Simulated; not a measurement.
Reactions of FH₅OSi₂, SMILES `F[SiH2]O[SiH3]`.

Computed with an electronic-structure code on PBE0-D4/def2-TZVP structures; ΔE is electronic, products minus reactants. CCSD(T)/CBS adds triple-zeta CCSD(T) − MP2 to the extrapolated MP2 energy (def2 sets, frozen cores). This one scheme is used for every species, atoms too. Double bonds are as drawn, so ΔE can hold a change between cis and trans. No spin–orbit coupling; open shells (•) take unrestricted orbitals. Spin–orbit coupling would lower the free atoms: a little for F. For Ge, Se outer-core shells are correlated without core-valence functions, so the limit isn't a true one: a few kJ/mol of doubt a bond, and 10 to 20 or more in all where bonds break to atoms. Scalar relativity is left out up to krypton. One conformer a species, not always the lowest.

**Question.** Order these by ΔE at CCSD(T)/CBS, lowest first. (An estimate is asked.)
A. `F[SiH2]O[SiH3]` + F• → `F[SiH2]O[SiH2]`• + H–F
B. `F[SiH2]O[SiH3]` + H• → `F[SiH2]O[SiH2]`• + H₂
C. `F[SiH2]O[SiH3]` + HCl → `F[SiH2]Cl` + `O[SiH3]`
D. `F[SiH2]O[SiH3]` + `CO[SiH](O)F` → `CO[SiH](F)O[SiH2]F` + `O[SiH3]`
E. `F[SiH2]O[SiH3]` + `C[O][Ge]([F])([F])[SeH]` → `F[SiH2]O[SiH2]F` + `C[O][GeH]([F])[SeH]`
F. `F[SiH2]O[SiH3]` + `[SiH3]NB[SeH]` → `[SiH3]N[SiH2]O[SiH3]` + `FB[SeH]`
G. `F[SiH2]O[SiH3]` + `C1=C[SiH2]1` → `F[SiH2]C1=C[SiH2]1` + `O[SiH3]`
H. `F[SiH2]O[SiH3]` + `O[SiH2]/C=C\[SiH](O)F` → `O[SiH2]/C=C/[SiH3]` + `O[SiH](F)O[SiH2]F`

**Answer.** A (-181.2 kJ/mol), E (-89.0 kJ/mol), B (-45.9 kJ/mol), H (-18.4 kJ/mol), D (+2.2 kJ/mol), C (+27.7 kJ/mol), F (+65.8 kJ/mol), G (+105.5 kJ/mol).

Largest T1 diagnostic: 0.013, for `F[SiH2]O[SiH2]`•.

Wall times of runs on species here (2 to 14 atoms): PBE0-D4/def2-TZVP relaxation (20 runs), 0.15 s to 4 min each on 2 to 4 threads, plus one NVIDIA H100 GPU for 5 of the runs; PBE0-D4/def2-TZVP vibrational analysis (13 runs), 0.15 s to 2.9 min each on 2 to 4 threads. They ran on various AMD EPYC, Arm Neoverse and Intel Xeon processors (where recorded). Some hosts and some GPUs were shared, and the program was a development build.
